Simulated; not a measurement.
Reactions of `[SiH3]S[SiH2]S[SiH3]`.

Isolated molecules relaxed with PBE0-D4/def2-TZVP; ΔE leaves out vibrations. CBS: MP2 limit from def2 TZ/QZ plus the TZ coupled-cluster correction, frozen cores. This one scheme is used for every species. DFT in def2-TZVPP. For Ge outer-core shells are correlated without core-valence functions, which leaves a few kJ/mol of doubt a bond. Scalar relativity is left out up to krypton. One conformer a species, not always the lowest.

```tsv
reaction	CCSD(T)/CBS(def2) (eV)
`[SiH3]S[SiH2]S[SiH3]` + `NCBO` → `NC[SiH2]S[SiH3]` + `OBS[SiH3]`	0.33
`[SiH3]S[SiH2]S[SiH3]` + `N=C=O` → `O=C=N[SiH3]` + `[SiH3]S[SiH2]S`	?
`[SiH3]S[SiH2]S[SiH3]` + `C=C(F)F` → `F[SiH2]S[SiH3]` + `C=C(F)S[SiH3]`	?
`[SiH3]S[SiH2]S[SiH3]` + `C#[C][GeH3]` → `C#[C][GeH2][SiH3]` + `[SiH3]S[SiH2]S`	0.54
`[SiH3]S[SiH2]S[SiH3]` → `[SiH3]SS[SiH3]` + `[SiH2]`	4.26
`[SiH3]S[SiH2]S[SiH3]` + `BC[SiH2]S` → `BC[SiH2]S[SiH3]` + `[SiH3]S[SiH2]S`	0.07
`[SiH3]S[SiH2]S[SiH3]` + `BOC[SiH2]Cl` → `BO[SiH2]S[SiH3]` + `[SiH3]SC[SiH2]Cl`	-0.66
`[SiH3]S[SiH2]S[SiH3]` + `N=C(O)[SiH3]` → `O[SiH2]S[SiH3]` + `N=C([SiH3])S[SiH3]`	-0.06
`[SiH3]S[SiH2]S[SiH3]` → `[SiH3]S[SiH2]S` + `[SiH2]`	?
`[SiH3]S[SiH2]S[SiH3]` + `BOC1CO1` → `BO[SiH2]S[SiH3]` + `[SiH3]SC1CO1`	-0.36
```

**Question.** Fill in the missing values. (Estimate.)

**Answer.** The calculation gave: `[SiH3]S[SiH2]S[SiH3]` + `N=C=O` → `O=C=N[SiH3]` + `[SiH3]S[SiH2]S`: -0.16 eV; `[SiH3]S[SiH2]S[SiH3]` + `C=C(F)F` → `F[SiH2]S[SiH3]` + `C=C(F)S[SiH3]`: -0.83 eV; `[SiH3]S[SiH2]S[SiH3]` → `[SiH3]S[SiH2]S` + `[SiH2]`: +3.18 eV.

Largest T1 diagnostic: 0.018, for `N=C=O`.

Wall-clock times of runs on species here (3 to 14 atoms): PBE0-D4/def2-TZVPP single point (24 runs), 0.25 to 7.5 s each on 2 to 4 threads, plus one NVIDIA H100 GPU for 2 of the runs; PBE0-D4/def2-TZVP vibrational analysis (10 runs), 0.9 s to 8.5 min each on 2 threads. They ran on various AMD EPYC, Arm Neoverse and Intel Xeon processors (where recorded). Some hosts and some GPUs were shared, and the program was a development build.
